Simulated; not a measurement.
Neutral copernicium, 112 electrons, occupied as [Rn] 5f14 6d10 7s2 (a chosen configuration; the ground configuration is not known). All-electron calculation, scalar-relativistic Kohn-Sham, LDA (Slater exchange, VWN5 correlation), spin-unpolarised, spherical densities, point nucleus. Program: a radial shooting solver on a logarithmic mesh with Libxc functionals.

Unscreened Slater integrals over Kohn-Sham orbitals (cm^-1). Empty in this configuration: 7p.

| integral | value |
|---|---|
| F0(6d,6d) | 113630 |
| F2(6d,6d) | 59253 |
| F4(6d,6d) | 39319 |
| F0(6d,7s) | 92071 |
| G2(6d,7s) | 32876 |
| F0(6d,6p) | 132930 |
| F2(6d,6p) | 63686 |
| G1(6d,6p) | 70570 |
| G3(6d,6p) | 44344 |
| F0(6d,5f) | 144480 |
| F2(6d,5f) | 41531 |
| F4(6d,5f) | 20388 |
| G1(6d,5f) | 13458 |
| G3(6d,5f) | 12248 |
| G5(6d,5f) | 9935.2 |
| F0(6d,7p) | 56525 |
| F2(6d,7p) | 16165 |
| G1(6d,7p) | 8331.9 |
| G3(6d,7p) | 6024.8 |
| F0(7s,7s) | 81348 |
| F0(7s,6p) | 99924 |
| G1(7s,6p) | 11167 |
| F0(7s,5f) | 104620 |
| G3(7s,5f) | 4070.3 |
| F0(7s,7p) | 54287 |
| G1(7s,7p) | 22146 |
| F0(6p,6p) | 169310 |
| F2(6p,6p) | 92682 |
| F0(6p,5f) | 198810 |
| F2(6p,5f) | 80235 |
| G2(6p,5f) | 37913 |
| G4(6p,5f) | 30432 |
| F0(6p,7p) | 58096 |
| F2(6p,7p) | 9768.2 |
| G0(6p,7p) | 1259.0 |
| G2(6p,7p) | 1723.5 |
| F0(5f,5f) | 278790 |
| F2(5f,5f) | 142300 |
| F4(5f,5f) | 95043 |
| F6(5f,5f) | 70717 |
| F0(5f,7p) | 59141 |
| F2(5f,7p) | 5277.8 |
| G2(5f,7p) | 1003.6 |
| G4(5f,7p) | 908.83 |
| F0(7p,7p) | 43901 |
| F2(7p,7p) | 22387 |

Cost: the calculation behind this needed 0.3 s (wall time) on one thread (processor not recorded).
